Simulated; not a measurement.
Reactions of C2H5Al (`C=[CH][AlH2]`).

Isolated molecules relaxed with PBE0-D4/def2-TZVP; ΔE leaves out vibrations. CBS: MP2 limit from def2 TZ/QZ plus the TZ coupled-cluster correction, frozen cores. This one scheme is used for every species, atoms too. DFT in def2-TZVPP. Open shells (•) are unrestricted, without spin–orbit coupling. Spin–orbit coupling would lower the free atoms: a little for Al, C. Bonds to Se are less sure, by a few kJ/mol each and by 10 to 20 or more in all where they break to atoms, as the def2 sets lack core-valence functions. Scalar relativity is left out up to krypton. One conformer a species, not always the lowest.

```csv
reaction,CCSD(T)/CBS(def2) (eV)
`C=[CH][AlH2]` + `BS` → `B[S][AlH2]` + `C=C`,-1.01
`C=[CH][AlH2]` + CH₃SH → `C=CSC` + `[AlH3]`,?
`C=[CH][AlH2]` + `C[CH2][Al]([CH3])[OH]` → `[CH3][Al]([OH])[AlH2]` + `C=CCC`,0.25
`C=[CH][AlH2]` + `[AlH2][SH]` → `[AlH2][S][AlH2]` + `C=C`,?
`C=[CH][AlH2]` + `C1=COCC1` → `[AlH2][CH]1C=COC1` + `C=C`,0.10
`C=[CH][AlH2]` + `CBCl` → `C=CB(C)Cl` + `[AlH3]`,-0.14
`C=[CH][AlH2]` + `CC(C)N` → `CC(C)[NH][AlH2]` + `C=C`,-0.95
`C=[CH][AlH2]` + `C=C=C=N` → `C=C=C=[N][AlH2]` + `C=C`,-1.11
`C=[CH][AlH2]` → Al• + 2 C• + 5 H•,?
`C=[CH][AlH2]` + `N=C[SeH]` → `[AlH2]/[N]=C\[SeH]` + `C=C`,-0.94
```

Problem. Fill in the missing values. (An estimate is asked.)

Solution. The calculation gave: `C=[CH][AlH2]` + CH₃SH → `C=CSC` + `[AlH3]`: +0.43 eV; `C=[CH][AlH2]` + `[AlH2][SH]` → `[AlH2][S][AlH2]` + `C=C`: -1.23 eV; `C=[CH][AlH2]` → Al• + 2 C• + 5 H•: +28.87 eV.

Largest T1 diagnostic: 0.018, for Al•.

Wall times of runs on species here (4 to 15 atoms): PBE0-D4/def2-TZVPP single point (22 runs), 0.35 to 4.7 s each; PBE0-D4/def2-TZVP relaxation (22 runs), 1.1 s to 3.6 min each; CCSD(T)/def2-TZVPP single point (22 runs), 0.85 s to 17 min each; PBE0-D4/def2-TZVP vibrational analysis (21 runs), 6 s to 4.3 min each. They ran on 2 to 4 threads of various AMD EPYC, Arm Neoverse and Intel Xeon processors (where recorded). Some hosts were shared, so the times are rough. The program was a development build.
